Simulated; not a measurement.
Reaction (formal exchange of groups at the Si–C bond): `C[SiH](O)Cl` + `N#CCOCF` → `O[SiH](Cl)CF` + `COCC#N`

Isolated molecules relaxed with PBE0-D4/def2-TZVP; ΔE leaves out vibrations. CCSD(T)/CBS is the MP2 limit (def2-TZVPP, def2-QZVPP) plus CCSD(T) − MP2 in def2-TZVPP, frozen cores. This one scheme is used for every species. Functionals use def2-TZVPP. B3LYP here is the variant with VWN-RPA as its local correlation; programs differ in this. One conformer a species, not always the lowest.

```tsv
level	ΔE (kJ/mol)
PBE0-D4	65.1
PBE0	66.2
B3LYP	62.5
MP2/def2-TZVPP	68.7
CCSD(T)/def2-TZVPP	65.9
MP2/def2-QZVPP	67.8
HF/CBS(def2)	66.3
CCSD/CBS(def2)	64.4
```

What does CCSD(T)/CBS give? (Best estimate.)

Computed: +64.5 kJ/mol. The listed levels differ from it by 0.6, 1.7, -2.0, 4.2, 1.4, 3.3, 1.8, -0.1 kJ/mol.

Largest T1 diagnostic among the species: 0.013.

CCSD(T)/CBS has its own doubt, a few kJ/mol and more with outer-core shells, so smaller differences from it don't rank the levels.

Wall-clock times of runs on species here: PBE0-D4/def2-TZVP vibrational analysis (2 runs), 2.5 to 5.5 min each. They ran on 2 threads (processor not recorded). Development build of the program.
